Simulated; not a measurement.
Task: Species: the nobelium ion No2+. Configuration: [Rn] 5f14. All-electron calculation, non-relativistic Kohn-Sham, PBE, spin-polarised, spherical densities, point nucleus; relativity is left out, which matters for an element this heavy. Program: a radial shooting solver on a logarithmic mesh with Libxc functionals. Some entries of the table are withheld. Estimate them.

| orbital | occ. | eigenvalue (eV) | <r> (bohr) | <r^2> (bohr^2) |
|---|---|---|---|---|
| 1s | 2 | -124471.7 | 0.01481 | 0.0002931 |
| 2s | 2 | -22045.54 | 0.06176 | 0.004465 |
| 2p | 6 | -21404.64 | 0.05201 | 0.003269 |
| 3s | 2 | -5745.142 | (1) | 0.02648 |
| 3p | 6 | -5424.212 | (2) | 0.02403 |
| 3d | 10 | -4824.466 | 0.1245 | (3) |
| 4s | 2 | -1527.918 | 0.3196 | 0.1147 |
| 4p | 6 | -1374.201 | 0.3173 | 0.1139 |
| 4d | 10 | -1086.084 | 0.3100 | 0.1101 |
| 4f | 14 | -682.3861 | 0.2905 | 0.09752 |
| 5s | 2 | -340.0092 | 0.6426 | 0.4610 |
| 5p | 6 | -276.5914 | 0.6641 | 0.4946 |
| 5d | 10 | -163.5332 | 0.7213 | 0.5903 |
| 6s | 2 | -53.4594 | 1.482 | 2.457 |
| 6p | 6 | -36.5016 | 1.676 | 3.167 |
| 5f | 14 | -28.8706 | 0.9691 | 1.136 |

Result: 
(1) 3s <r> (bohr): 0.1525
(2) 3p <r> (bohr): 0.1443
(3) 3d <r^2> (bohr^2): 0.01800

Timing: the calculation behind this took 0.27 s (wall time) on one thread (processor not recorded).
